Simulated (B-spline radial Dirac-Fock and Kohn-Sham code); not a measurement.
Ac³⁺: N7-O45O45 lines in intermediate coupling

System: actinium as Ac³⁺ in the configuration [Xe] 4f14 5d10 6s2 6p6.

The run's input, task.json:

```json
{"items": [{
  "Z": 89,
  "q": 3,
  "cfg": [[1, 0, 2], [2, 0, 2], [2, 1, 6], [3, 0, 2], [3, 1, 6], [3, 2, 10], [4, 0, 2], [4, 1, 6], [4, 2, 10], [4, 3, 14], [5, 0, 2], [5, 1, 6], [5, 2, 10], [6, 0, 2], [6, 1, 6]],
  "A": 227,
  "rrms": 5.6697,
  "do": ["binding", "quiet", "double"]
}]}
```

Launch: `python xray_run.py task.json out`

Calculated with a radial B-spline solver, using multi-electron Dirac-Fock with separately optimised hole states, Breit and Lamb-shift corrections added in first order. The two-hole levels come from diagonalising the Coulomb interaction among the jj configurations; intensities are independent-particle Coulomb rates. Kinetic energies are from the vacuum level. Electron correlation is not included.

| kinetic energy (eV) | J | leading jj holes (weight) | leading LS term (weight) |
| --- | --- | --- | --- |
| 85.53 | 0 | O4O4 (0.94) | ¹S0 (0.65) |
| 90.66 | 2 | O4O4 (0.97) | ³F2 (0.50) |
| 94.93 | 4 | O4O5 (0.97) | ¹G4 (0.91) |
| 95.42 | 1 | O4O5 (1.00) | ³P1 (1.00) |
| 96.31 | 2 | O4O5 (0.96) | ³P2 (0.51) |
| 98.07 | 3 | O4O5 (1.00) | ³F3 (1.00) |
| 98.80 | 0 | O5O5 (0.94) | ³P0 (0.65) |
| 102.2 | 2 | O5O5 (0.99) | ¹D2 (0.49) |
| 104.0 | 4 | O5O5 (0.97) | ³F4 (0.91) |

The intensity is shared as follows: 94.93 eV 34.2 %, 102.2 eV 16.1 %, 104.0 eV 14.6 %, 98.80 eV 8.6 %, 96.31 eV 7.0 %, 85.53 eV 6.7 %, 98.07 eV 5.6 %, 95.42 eV 4.9 %, 90.66 eV 2.3 %.

The strongest line, by its leading LS label ¹G4, lies at 94.93 eV. The mean weight of the leading component is 0.97 in jj and 0.74 in LS coupling, so jj labels describe these levels better.
